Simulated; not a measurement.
Polarisability of the plutonium ion Pu3+, [Rn] 5f5, at imaginary frequency. Method: scalar-relativistic Kohn-Sham, PBE, spin-polarised, spherical densities, finite nucleus; open shells are filled with parallel spins first (spin-orbit coupling, left out, can overturn this in heavy ions); Fermi nuclear charge, rms radius 5.8948 fm; computed with a radial shooting solver on a logarithmic mesh with Libxc functionals. Response by self-consistent Sternheimer equations with the Hartree and adiabatic LDA kernel, the relativistic mass of each level held fixed and spin-orbit coupling left out.

| w (hartree) | alpha1(iw) (bohr^3) |
|---|---|
| 0.00266 | 9.712 |
| 0.0143 | 9.704 |
| 0.0360 | 9.662 |
| 0.0697 | 9.532 |
| 0.118 | 9.247 |
| 0.186 | 8.768 |
| 0.280 | 8.120 |
| 0.413 | 7.341 |
| 0.605 | 6.390 |
| 0.892 | 5.186 |
| 1.35 | 3.765 |
| 2.12 | 2.356 |
| 3.59 | 1.219 |
| 6.94 | 0.4712 |
| 17.5 | 0.1080 |

Static values: alpha1 = 9.712 bohr^3 (1.439 angstrom^3; uncoupled 20.62).

Time and hardware: the run behind this took 4.1 s of wall time on one thread (processor not recorded).
